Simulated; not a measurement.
## Nudged elastic band run: FH$_{13}$OSi$_{5}$

The input (input.yaml):

```yaml
crystal:
  periodic: [false, false, false]
  atoms:
    - { symbol: Si, position_ang: [-0.167977, 0.288152, -0.386067] }
    - { symbol: F, position_ang: [-0.286983, -0.208195, 1.169914] }
    - { symbol: Si, position_ang: [2.120307, 0.354142, -0.957142] }
    - { symbol: H, position_ang: [2.758003, -0.965369, -0.782997] }
    - { symbol: H, position_ang: [2.222347, 0.755175, -2.376536] }
    - { symbol: H, position_ang: [2.838147, 1.351505, -0.135974] }
    - { symbol: Si, position_ang: [-1.114023, 2.450027, -0.473177] }
    - { symbol: H, position_ang: [-2.561947, 2.408473, -0.181409] }
    - { symbol: H, position_ang: [-0.455467, 3.352625, 0.492866] }
    - { symbol: H, position_ang: [-0.921539, 2.991543, -1.835932] }
    - { symbol: Si, position_ang: [-1.38493, -1.200121, -1.76203] }
    - { symbol: H, position_ang: [-2.524581, -1.770835, -1.02191] }
    - { symbol: H, position_ang: [-1.913996, -0.412703, -2.898306] }
    - { symbol: H, position_ang: [-0.535042, -2.273089, -2.305174] }
    - { symbol: O, position_ang: [0.141017, -2.959193, 0.810497] }
    - { symbol: Si, position_ang: [0.503351, -4.401541, 1.521451] }
    - { symbol: H, position_ang: [0.83573, -5.340287, 0.441214] }
    - { symbol: H, position_ang: [1.653716, -4.271061, 2.439102] }
    - { symbol: H, position_ang: [-0.639083, -4.92553, 2.297724] }
    - { symbol: H, position_ang: [-0.028955, -2.199215, 1.352788] }
basis:
  gaussian: { orbitals: "6-31G*" }
hamiltonian:
  xc: hf
neb:
  order_check: false
  images: 5
  f_tol: 0.05
  max_iterations: 60
  final_atoms:
    - { symbol: Si, position_ang: [-0.08041436, -0.54283884, -0.48819485] }
    - { symbol: F, position_ang: [1.9221439, -0.14345413, 2.18973666] }
    - { symbol: Si, position_ang: [2.09021599, -0.00300352, -1.26629836] }
    - { symbol: H, position_ang: [3.00403782, -1.13425076, -1.00890893] }
    - { symbol: H, position_ang: [2.02416743, 0.2275296, -2.72745194] }
    - { symbol: H, position_ang: [2.61181567, 1.21756709, -0.62636884] }
    - { symbol: Si, position_ang: [-1.23830463, 1.37897133, 0.24684067] }
    - { symbol: H, position_ang: [-2.58825821, 1.01107972, 0.72549155] }
    - { symbol: H, position_ang: [-0.51208967, 2.06430123, 1.33205328] }
    - { symbol: H, position_ang: [-1.38233236, 2.30282834, -0.89992459] }
    - { symbol: Si, position_ang: [-1.30711142, -1.58316597, -2.22939424] }
    - { symbol: H, position_ang: [-2.68988887, -1.89199962, -1.8104836] }
    - { symbol: H, position_ang: [-1.35405878, -0.64489352, -3.37018746] }
    - { symbol: H, position_ang: [-0.65493825, -2.83569624, -2.66804771] }
    - { symbol: O, position_ang: [0.08005087, -1.58259359, 0.83532195] }
    - { symbol: Si, position_ang: [-0.11542112, -3.17694409, 1.22393065] }
    - { symbol: H, position_ang: [1.01087671, -3.96725822, 0.70003024] }
    - { symbol: H, position_ang: [-0.15969958, -3.28130342, 2.68878739] }
    - { symbol: H, position_ang: [-1.37139137, -3.67966477, 0.64092448] }
    - { symbol: H, position_ang: [1.24869523, -0.71070762, 1.92104565] }
  initial_path:
    images:
      - { positions_ang: [[-0.167977, 0.288152, -0.386067], [-0.286983, -0.208195, 1.169914], [2.120307, 0.354142, -0.957142], [2.758003, -0.965369, -0.782997], [2.222347, 0.755175, -2.376536], [2.838147, 1.351505, -0.135974], [-1.114023, 2.450027, -0.473177], [-2.561947, 2.408473, -0.181409], [-0.455467, 3.352625, 0.492866], [-0.921539, 2.991543, -1.835932], [-1.38493, -1.200121, -1.76203], [-2.524581, -1.770835, -1.02191], [-1.913996, -0.412703, -2.898306], [-0.535042, -2.273089, -2.305174], [0.141017, -2.959193, 0.810497], [0.503351, -4.401541, 1.521451], [0.83573, -5.340287, 0.441214], [1.653716, -4.271061, 2.439102], [-0.639083, -4.92553, 2.297724], [-0.028955, -2.199215, 1.352788]] }
      - { positions_ang: [[-0.10808005, 0.19017181, -0.25024241], [-0.14625793, -0.15596194, 1.43225385], [2.09817163, 0.24345065, -0.92117028], [2.67344374, -1.09273951, -0.88176246], [2.15939913, 0.75222016, -2.28991986], [2.88166221, 1.12957483, -0.06561099], [-1.10438678, 2.23914829, -0.51764291], [-2.53669649, 2.10053408, -0.40333666], [-0.63662515, 3.17674597, 0.47741336], [-0.77874589, 2.77576936, -1.83487693], [-1.28079199, -1.40160013, -1.40565678], [-2.23474564, -2.01623858, -0.53235812], [-1.98758006, -0.74223129, -2.46877514], [-0.40415295, -2.41234448, -1.9989137], [0.35826528, -2.55440278, 0.72574966], [0.35087789, -4.01340074, 1.13492812], [0.86458329, -4.93541573, 0.16218314], [1.02803671, -4.12129225, 2.18352381], [-0.82974415, -4.30459969, 1.41182688], [0.17146219, -1.83288504, 1.45128943]] }
      - { positions_ang: [[-0.04818309, 0.09219162, -0.11441783], [-0.00553285, -0.10372887, 1.6945937], [2.07603626, 0.1327593, -0.88519856], [2.58888448, -1.22011001, -0.98052792], [2.09645126, 0.74926532, -2.20330373], [2.92517742, 0.90764467, 0.00475202], [-1.09475056, 2.02826958, -0.56210881], [-2.51144598, 1.79259515, -0.62526433], [-0.8177833, 3.00086694, 0.46196073], [-0.63595277, 2.55999572, -1.83382186], [-1.17665398, -1.60307926, -1.04928355], [-1.94491029, -2.26164215, -0.04280624], [-2.06116412, -1.07175958, -2.03924428], [-0.2732639, -2.55159995, -1.6926534], [0.57551356, -2.14961255, 0.64100232], [0.19840477, -3.62526048, 0.74840523], [0.89343659, -4.53054446, -0.11684772], [0.40235742, -3.9715235, 1.92794561], [-1.0204053, -3.68366938, 0.52592976], [0.37187937, -1.46655508, 1.54979085]] }
      - { positions_ang: [[0.01171386, -0.00578857, 0.02140676], [0.13519222, -0.05149581, 1.95693355], [2.05390089, 0.02206794, -0.84922685], [2.50432523, -1.34748052, -1.07929337], [2.03350339, 0.74631048, -2.11668759], [2.96869263, 0.6857145, 0.07511503], [-1.08511434, 1.81739087, -0.60657472], [-2.48619547, 1.48465623, -0.84719199], [-0.99894144, 2.82498792, 0.44650809], [-0.49315966, 2.34422208, -1.83276679], [-1.07251597, -1.80455839, -0.69291033], [-1.65507493, -2.50704573, 0.44674565], [-2.13474818, -1.40128787, -1.60971342], [-0.14237485, -2.69085543, -1.38639311], [0.79276185, -1.74482233, 0.55625498], [0.04593166, -3.23712023, 0.36188235], [0.92228988, -4.12567319, -0.39587858], [-0.22332187, -3.82175475, 1.67236742], [-1.21106645, -3.06273906, -0.35996736], [0.57229656, -1.10022512, 1.64829228]] }
      - { positions_ang: [[-0.01899554, -0.18480533, -0.14846044], [0.73084278, -0.08214858, 2.03453458], [2.06600593, 0.01371079, -0.98825068], [2.67089609, -1.27640394, -1.05583189], [2.0303914, 0.57338352, -2.32027571], [2.84973365, 0.8629987, -0.15871293], [-1.13617777, 1.67125102, -0.32210292], [-2.52021639, 1.32679739, -0.32296414], [-0.83665752, 2.57142569, 0.74168982], [-0.78955056, 2.33042416, -1.52181939], [-1.15071446, -1.73076092, -1.20507163], [-2.00001291, -2.30203036, -0.3056641], [-1.87451838, -1.14915642, -2.1965381], [-0.31322932, -2.7391357, -1.81361131], [0.55519152, -1.69074608, 0.6492773], [-0.0078526, -3.21706151, 0.64923178], [0.95181883, -4.0728682, -0.03057564], [-0.20211444, -3.64160431, 2.01117408], [-1.26450809, -3.26838097, -0.02633675], [0.79776278, -0.97038595, 1.73921007]] }
      - { positions_ang: [[-0.04970495, -0.36382208, -0.31832765], [1.32649334, -0.11280136, 2.11213562], [2.07811096, 0.00535364, -1.12727452], [2.83746696, -1.20532735, -1.03237041], [2.02727941, 0.40045656, -2.52386382], [2.73077466, 1.0402829, -0.39254088], [-1.1872412, 1.52511117, -0.03763112], [-2.5542373, 1.16893855, 0.2012637], [-0.67437359, 2.31786346, 1.03687155], [-1.08594146, 2.31662625, -1.21087199], [-1.22891294, -1.65696344, -1.71723293], [-2.34495089, -2.09701499, -1.05807385], [-1.61428858, -0.89702497, -2.78336278], [-0.48408378, -2.78741597, -2.24082951], [0.3176212, -1.63666984, 0.74229962], [-0.06163686, -3.1970028, 0.93658121], [0.98134777, -4.02006321, 0.3347273], [-0.18090701, -3.46145387, 2.34998073], [-1.31794973, -3.47402287, 0.30729387], [1.023229, -0.84054678, 1.83012786]] }
      - { positions_ang: [[-0.08041436, -0.54283884, -0.48819485], [1.9221439, -0.14345413, 2.18973666], [2.09021599, -0.00300352, -1.26629836], [3.00403782, -1.13425076, -1.00890893], [2.02416743, 0.2275296, -2.72745194], [2.61181567, 1.21756709, -0.62636884], [-1.23830463, 1.37897133, 0.24684067], [-2.58825821, 1.01107972, 0.72549155], [-0.51208967, 2.06430123, 1.33205328], [-1.38233236, 2.30282834, -0.89992459], [-1.30711142, -1.58316597, -2.22939424], [-2.68988887, -1.89199962, -1.8104836], [-1.35405878, -0.64489352, -3.37018746], [-0.65493825, -2.83569624, -2.66804771], [0.08005087, -1.58259359, 0.83532195], [-0.11542112, -3.17694409, 1.22393065], [1.01087671, -3.96725822, 0.70003024], [-0.15969958, -3.28130342, 2.68878739], [-1.37139137, -3.67966477, 0.64092448], [1.24869523, -0.71070762, 1.92104565]] }
```

Command:

```bash
$ dft run input.yaml --threads 4 --pin off --max-ram 5120MiB --backend cpu --events-out ev --progress --plain --runs-dir out
```

Output, in part (warnings, iteration lines):

```
NEB end point (image 0): max|allowed force component| = 3.538e-2 eV/Å (the criterion of neb.relax_end_points is 1.000e-2)
NEB end point (image 6): max|allowed force component| = 1.704e-2 eV/Å (the criterion of neb.relax_end_points is 1.000e-2)
NEB iter   1: max|band force component| = 1.131e1 eV/Å  barrier→ = 14.7274 eV  barrier← = 14.2922 eV  Δτ_max = 0.2000 Å  (255 SCF iters)
NEB iter   2: max|band force component| = 8.173e0 eV/Å  barrier→ = 10.3123 eV  barrier← = 9.8770 eV  Δτ_max = 0.1987 Å  (158 SCF iters)
NEB iter   3: max|band force component| = 5.632e0 eV/Å  barrier→ = 7.4201 eV  barrier← = 6.9849 eV  Δτ_max = 0.2000 Å  (157 SCF iters)
NEB iter   4: max|band force component| = 4.015e0 eV/Å  barrier→ = 5.6627 eV  barrier← = 5.2274 eV  Δτ_max = 0.2000 Å  (158 SCF iters)
NEB iter   5: max|band force component| = 2.101e0 eV/Å  barrier→ = 4.0168 eV  barrier← = 3.5815 eV  Δτ_max = 0.2000 Å  (157 SCF iters)
NEB iter   6: max|band force component| = 2.211e0 eV/Å  barrier→ = 2.9957 eV  barrier← = 2.5605 eV  Δτ_max = 0.1002 Å  (159 SCF iters)
NEB iter   7: max|band force component| = 1.093e0 eV/Å  barrier→ = 2.5475 eV  barrier← = 2.1122 eV  Δτ_max = 0.2000 Å  (158 SCF iters)
NEB iter   8: max|band force component| = 2.518e0 eV/Å  barrier→ = 2.3694 eV  barrier← = 1.9342 eV  Δτ_max = 0.1006 Å  (160 SCF iters)
NEB iter   9: max|band force component| = 1.119e0 eV/Å  barrier→ = 1.8450 eV  barrier← = 1.4097 eV  Δτ_max = 0.1990 Å  (150 SCF iters)
NEB iter  10: max|band force component| = 1.061e0 eV/Å  barrier→ = 1.6289 eV  barrier← = 1.1937 eV  Δτ_max = 0.2000 Å  (157 SCF iters)
NEB iter  11: max|band force component| = 8.309e-1 eV/Å  barrier→ = 1.4861 eV  barrier← = 1.0508 eV  Δτ_max = 0.1967 Å  (156 SCF iters)
NEB iter  12: max|band force component| = 1.537e0 eV/Å  barrier→ = 1.3067 eV  barrier← = 0.8714 eV  Δτ_max = 0.0997 Å  (154 SCF iters)
NEB iter  13: max|band force component| = 9.121e-1 eV/Å  barrier→ = 1.2556 eV  barrier← = 0.8203 eV  Δτ_max = 0.1002 Å  (154 SCF iters)
NEB iter  14: max|band force component| = 1.151e0 eV/Å  barrier→ = 1.2934 eV  barrier← = 0.8582 eV  Δτ_max = 0.0501 Å  (152 SCF iters)
NEB iter  15: max|band force component| = 7.088e-1 eV/Å  barrier→ = 1.2728 eV  barrier← = 0.8375 eV  Δτ_max = 0.0500 Å  (156 SCF iters)
NEB iter  16: max|band force component| = 6.337e-1 eV/Å  barrier→ = 1.2313 eV  barrier← = 0.7960 eV  CI = image 3  Δτ_max = 0.0502 Å  (147 SCF iters)
NEB iter  17: max|band force component| = 7.398e-1 eV/Å  barrier→ = 1.2721 eV  barrier← = 0.8369 eV  CI = image 3  Δτ_max = 0.0503 Å  (151 SCF iters)
NEB iter  18: max|band force component| = 7.920e-1 eV/Å  barrier→ = 1.2880 eV  barrier← = 0.8528 eV  CI = image 3  Δτ_max = 0.0988 Å  (152 SCF iters)
NEB iter  19: max|band force component| = 1.028e0 eV/Å  barrier→ = 1.3209 eV  barrier← = 0.8856 eV  CI = image 3  Δτ_max = 0.1953 Å  (148 SCF iters)
NEB iter  20: max|band force component| = 1.260e0 eV/Å  barrier→ = 1.4410 eV  barrier← = 1.0057 eV  CI = image 3  Δτ_max = 0.1985 Å  (152 SCF iters)
NEB iter  21: max|band force component| = 1.341e0 eV/Å  barrier→ = 1.6424 eV  barrier← = 1.2072 eV  CI = image 3  Δτ_max = 0.2000 Å  (154 SCF iters)
NEB iter  22: max|band force component| = 1.986e0 eV/Å  barrier→ = 1.7840 eV  barrier← = 1.3488 eV  CI = image 3  Δτ_max = 0.2000 Å  (151 SCF iters)
NEB iter  23: max|band force component| = 2.652e0 eV/Å  barrier→ = 2.0387 eV  barrier← = 1.6034 eV  CI = image 3  Δτ_max = 0.2000 Å  (153 SCF iters)
NEB iter  24: max|band force component| = 2.550e0 eV/Å  barrier→ = 2.3155 eV  barrier← = 1.8802 eV  CI = image 3  Δτ_max = 0.2000 Å  (154 SCF iters)
NEB iter  25: max|band force component| = 1.668e0 eV/Å  barrier→ = 2.3766 eV  barrier← = 1.9413 eV  CI = image 3  Δτ_max = 0.1054 Å  (153 SCF iters)
NEB iter  26: max|band force component| = 1.187e0 eV/Å  barrier→ = 2.2670 eV  barrier← = 1.8318 eV  CI = image 3  Δτ_max = 0.2000 Å  (150 SCF iters)
NEB iter  27: max|band force component| = 4.215e-1 eV/Å  barrier→ = 2.2253 eV  barrier← = 1.7901 eV  CI = image 3  Δτ_max = 0.1908 Å  (149 SCF iters)
NEB iter  28: max|band force component| = 4.333e-1 eV/Å  barrier→ = 2.2063 eV  barrier← = 1.7711 eV  CI = image 3  Δτ_max = 0.1004 Å  (154 SCF iters)
NEB iter  29: max|band force component| = 5.603e-1 eV/Å  barrier→ = 2.1817 eV  barrier← = 1.7464 eV  CI = image 3  Δτ_max = 0.0501 Å  (156 SCF iters)
NEB iter  30: max|band force component| = 4.156e-1 eV/Å  barrier→ = 2.1695 eV  barrier← = 1.7342 eV  CI = image 3  Δτ_max = 0.0501 Å  (157 SCF iters)
NEB iter  31: max|band force component| = 2.751e-1 eV/Å  barrier→ = 2.1580 eV  barrier← = 1.7227 eV  CI = image 3  Δτ_max = 0.1003 Å  (153 SCF iters)
NEB iter  32: max|band force component| = 3.031e-1 eV/Å  barrier→ = 2.1370 eV  barrier← = 1.7017 eV  CI = image 3  Δτ_max = 0.0500 Å  (144 SCF iters)
NEB iter  33: max|band force component| = 3.400e-1 eV/Å  barrier→ = 2.1263 eV  barrier← = 1.6910 eV  CI = image 3  Δτ_max = 0.0250 Å  (150 SCF iters)
NEB iter  34: max|band force component| = 2.714e-1 eV/Å  barrier→ = 2.1212 eV  barrier← = 1.6859 eV  CI = image 3  Δτ_max = 0.0250 Å  (136 SCF iters)
NEB iter  35: max|band force component| = 2.738e-1 eV/Å  barrier→ = 2.1160 eV  barrier← = 1.6808 eV  CI = image 3  Δτ_max = 0.0501 Å  (129 SCF iters)
NEB iter  36: max|band force component| = 2.736e-1 eV/Å  barrier→ = 2.1058 eV  barrier← = 1.6706 eV  CI = image 3  Δτ_max = 0.1005 Å  (157 SCF iters)
NEB iter  37: max|band force component| = 2.608e-1 eV/Å  barrier→ = 2.0860 eV  barrier← = 1.6507 eV  CI = image 3  Δτ_max = 0.1004 Å  (154 SCF iters)
NEB iter  38: max|band force component| = 2.314e-1 eV/Å  barrier→ = 2.0676 eV  barrier← = 1.6323 eV  CI = image 3  Δτ_max = 0.1005 Å  (154 SCF iters)
NEB iter  39: max|band force component| = 2.042e-1 eV/Å  barrier→ = 2.0514 eV  barrier← = 1.6161 eV  CI = image 3  Δτ_max = 0.1002 Å  (155 SCF iters)
NEB iter  40: max|band force component| = 1.911e-1 eV/Å  barrier→ = 2.0375 eV  barrier← = 1.6022 eV  CI = image 3  Δτ_max = 0.1007 Å  (154 SCF iters)
NEB iter  41: max|band force component| = 1.820e-1 eV/Å  barrier→ = 2.0258 eV  barrier← = 1.5905 eV  CI = image 3  Δτ_max = 0.1003 Å  (153 SCF iters)
NEB iter  42: max|band force component| = 1.821e-1 eV/Å  barrier→ = 2.0147 eV  barrier← = 1.5795 eV  CI = image 3  Δτ_max = 0.0998 Å  (154 SCF iters)
NEB iter  43: max|band force component| = 1.924e-1 eV/Å  barrier→ = 2.0088 eV  barrier← = 1.5735 eV  CI = image 3  Δτ_max = 0.0500 Å  (154 SCF iters)
NEB iter  44: max|band force component| = 1.760e-1 eV/Å  barrier→ = 2.0050 eV  barrier← = 1.5698 eV  CI = image 3  Δτ_max = 0.0502 Å  (157 SCF iters)
NEB iter  45: max|band force component| = 1.408e-1 eV/Å  barrier→ = 2.0016 eV  barrier← = 1.5664 eV  CI = image 3  Δτ_max = 0.0502 Å  (157 SCF iters)
NEB iter  46: max|band force component| = 1.439e-1 eV/Å  barrier→ = 1.9982 eV  barrier← = 1.5630 eV  CI = image 3  Δτ_max = 0.0250 Å  (155 SCF iters)
NEB iter  47: max|band force component| = 1.485e-1 eV/Å  barrier→ = 1.9965 eV  barrier← = 1.5613 eV  CI = image 3  Δτ_max = 0.0250 Å  (136 SCF iters)
NEB iter  48: max|band force component| = 1.403e-1 eV/Å  barrier→ = 1.9948 eV  barrier← = 1.5596 eV  CI = image 3  Δτ_max = 0.0251 Å  (142 SCF iters)
NEB iter  49: max|band force component| = 7.814e-2 eV/Å  barrier→ = 1.9932 eV  barrier← = 1.5579 eV  CI = image 3  Δτ_max = 0.0501 Å  (136 SCF iters)
NEB iter  50: max|band force component| = 6.178e-2 eV/Å  barrier→ = 1.9899 eV  barrier← = 1.5547 eV  CI = image 3  Δτ_max = 0.0501 Å  (155 SCF iters)
NEB iter  51: max|band force component| = 8.017e-2 eV/Å  barrier→ = 1.9867 eV  barrier← = 1.5514 eV  CI = image 3  Δτ_max = 0.0250 Å  (156 SCF iters)
NEB iter  52: max|band force component| = 9.811e-2 eV/Å  barrier→ = 1.9851 eV  barrier← = 1.5498 eV  CI = image 3  Δτ_max = 0.0125 Å  (138 SCF iters)
NEB iter  53: max|band force component| = 9.806e-2 eV/Å  barrier→ = 1.9842 eV  barrier← = 1.5490 eV  CI = image 3  Δτ_max = 0.0063 Å  (122 SCF iters)
NEB iter  54: max|band force component| = 8.497e-2 eV/Å  barrier→ = 1.9838 eV  barrier← = 1.5486 eV  CI = image 3  Δτ_max = 0.0063 Å  (120 SCF iters)
NEB iter  55: max|band force component| = 5.153e-2 eV/Å  barrier→ = 1.9834 eV  barrier← = 1.5482 eV  CI = image 3  Δτ_max = 0.0063 Å  (121 SCF iters)
NEB iter  56: max|band force component| = 5.106e-2 eV/Å  barrier→ = 1.9831 eV  barrier← = 1.5478 eV  CI = image 3  Δτ_max = 0.0063 Å  (121 SCF iters)
NEB iter  57: max|band force component| = 5.346e-2 eV/Å  barrier→ = 1.9827 eV  barrier← = 1.5474 eV  CI = image 3  Δτ_max = 0.0063 Å  (121 SCF iters)
NEB iter  58: max|band force component| = 5.132e-2 eV/Å  barrier→ = 1.9823 eV  barrier← = 1.5470 eV  CI = image 3  Δτ_max = 0.0125 Å  (121 SCF iters)
NEB iter  59: max|band force component| = 5.714e-2 eV/Å  barrier→ = 1.9815 eV  barrier← = 1.5462 eV  CI = image 3  Δτ_max = 0.0063 Å  (129 SCF iters)
NEB iter  60: max|band force component| = 5.189e-2 eV/Å  barrier→ = 1.9811 eV  barrier← = 1.5458 eV  CI = image 3  Δτ_max = 0.0125 Å  (122 SCF iters)
Error: NEB band did not converge after 60 iterations: max|band force component| = 5.19e-2 eV/Å (threshold 5.0e-2); raise `neb.max_iterations` in a new run, which can start from the last band evaluated (`neb.initial_path`, with `crystal.atoms` and `neb.final_atoms` set to its first and last images), …
```

The run ended unconverged. The band didn't meet its force threshold, so its energies are provisional: the largest band force was still 0.05 eV/Å, and over the last iterations the top stayed at 1.98 eV. Neighbouring images lie up to 3.0 Å apart, so the band is torn or far too coarse. The orbitals stay closed-shell, which can raise the energy where a bond breaks towards radicals; this wasn't checked here.

Final band (atoms are numbered from 1 in the order of the input):

```
image  path coordinate (Å)  energy (eV)  Si1–F2 (Å)  O15–H20 (Å)  Si1–O15 (Å)
    0                 0.00         0.00        1.64         0.95         3.47
    1                 2.98         0.01        1.64         0.95         3.63
    2                 5.97         0.12        1.64         0.95         3.38
    3                 8.95         1.98        2.05         1.05         1.87
    4                10.52         0.44        3.19         1.77         1.70
    5                12.09         0.44        3.33         1.81         1.69
    6                13.65         0.44        3.37         1.82         1.69
```

The run took 13 min on 4 threads of Arm Neoverse V1 (shared host), peak memory 0.52 GiB.
